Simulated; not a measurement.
Results of a calculation; reference values are marked as such.
Polarisability of neutral curium, [Rn] 5f7 6d1 7s2, at imaginary frequency. Code: a radial shooting solver on a logarithmic mesh with Libxc functionals. Model: non-relativistic Kohn-Sham, LB94 model potential, spin-unpolarised, spherical densities, point nucleus; relativity is left out, which matters for an element this heavy. Response by self-consistent Sternheimer equations with the Hartree and adiabatic LDA kernel.

w (hartree)  alpha1(iw) (bohr^3)
0.00266                    160.0
0.0143                     157.9
0.0360                     147.2
0.0697                     121.3
0.118                      85.62
0.186                      54.19
0.280                      33.23
0.413                      20.74
0.605                      13.27
0.892                      8.477
1.35                       5.182
2.12                       2.898
3.59                       1.405
6.94                      0.5245
17.5                      0.1172

Static values: alpha1 = 160.1 bohr^3 (23.72 angstrom^3; uncoupled 318.3). C6 = 2591, triple-dipole C9 = 293300 atomic units. One-pole (London) frequency 4 C6 / (3 alpha1^2) = 0.135 hartree, against 0.233 for minus the highest occupied eigenvalue. Recommended static value: 144 bohr^3 (Schwerdtfeger and Nagle, 2023 table).

Beside tabulated values, note that spin-unpolarised runs miss the spin-polarisation part of the exchange energy of open shells.

Cost: the run behind this took 8.6 s of wall time on one thread (processor not recorded).
